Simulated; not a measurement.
Final energies of RhH3 in kcal/mol relative to the state "singlet", each level at its own relaxed geometry (unnamed code in def2-TZVP with def2 ECPs; no orbitals frozen; open shells unrestricted; singlets unrestricted at PBE, unrestricted at r2SCAN, unrestricted at B3LYP (VWN5), unrestricted at PBE0, unrestricted at CCSD(T)). A star marks a level that ends at another structure (bonds, symmetry or shape) than CCSD(T). Multiplicity 5 is not shown (unconverged, doubtful, dissociated or too high). An optimiser finds the nearest stationary point, so a lower structure may exist.

The multiplicity alone is fixed; the levels may sit in different spatial states of the open shells.

CCSD(T) started from a stationary point reached with PBE0/def2-TZVP with def2 ECPs, and so inherits that basin.

The structure taken as zero, at CCSD(T)/def2-TZVP with def2 ECPs:

```xyz
4

Rh    -0.0538     0.0194     0.7194
H      1.1753    -0.0195    -0.1529
H     -0.5474     1.0048    -0.3094
H     -0.5741    -1.0047    -0.2572
```
Charge 0, spin multiplicity 1.

```csv
state,ends at CCSD(T) as,PBE,r2SCAN,B3LYP (VWN5),PBE0,CCSD(T)
triplet,"bonds of the start, planar with all three H on one side of Rh, angles summing to 263° (C2v)",35.3,31.8,38.3*,31.0,33.5
singlet,"bonds of the start, pyramidal, angles summing to 251° (C3v)",0.0,0.0,0.0,0.0,0.0
```

* triplet, B3LYP (VWN5): same bonds, angles summing to 342° (Cs); against CCSD(T): H–Rh 1.55/1.56/1.68 against 1.51/1.60 Å; sorted bond angles differing by up to 64°, perhaps another electronic state.

Frozen orbitals beyond the core potentials: 0. Spin–orbit coupling is left out, which matters for heavy atoms.
